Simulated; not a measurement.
Input file:

```yaml
crystal:
  periodic: [false, false, false]
  atoms:
    - { symbol: B, position_ang: [0.0, 0.0, 0.0] }
    - { symbol: "N", position_ang: [0.0, 0.0, 1.9] }
    - { symbol: H, position_ang: [-0.877, -0.2713, 2.43] }
    - { symbol: H, position_ang: [0.877, 0.2713, 2.43] }
    - { symbol: "N", position_ang: [1.3423, 0.0, -0.775] }
    - { symbol: H, position_ang: [1.8089, -0.9179, -1.0268] }
    - { symbol: H, position_ang: [1.7937, 0.9179, -1.0532] }
    - { symbol: H, position_ang: [-1.0305, 0.0, -0.595] }
    - { symbol: Cl, position_ang: [-0.2702, 2.0319, 0.6811] }
    - { symbol: H, position_ang: [-0.1503, 1.1304, 1.745] }
basis:
  gaussian: { orbitals: def2-SVP }
hamiltonian:
  xc: hf
relax:
  f_tol: 0.15
  max_steps: 25
  restrain:
    - { distance: [0, 8], at: 1.86, k: 30.0 }
    - { distance: [9, 1], at: 1.06, k: 30.0 }
    - { distance: [0, 1], at: 2.75, k: 30.0 }
    - { distance: [9, 8], at: 2.57, k: 30.0 }
```

Launched with:

```bash
$ dft run input.yaml --threads 1 --pin off --max-ram 2048MiB --backend cpu --events-out ev --progress --plain --runs-dir out
```

Hardware: 1 thread of Arm Neoverse V1, on a shared host.

Q: Roughly how long does this run take, and how much memory?

A: 19 s, with a peak of 0.16 GiB, for 11 ionic steps.
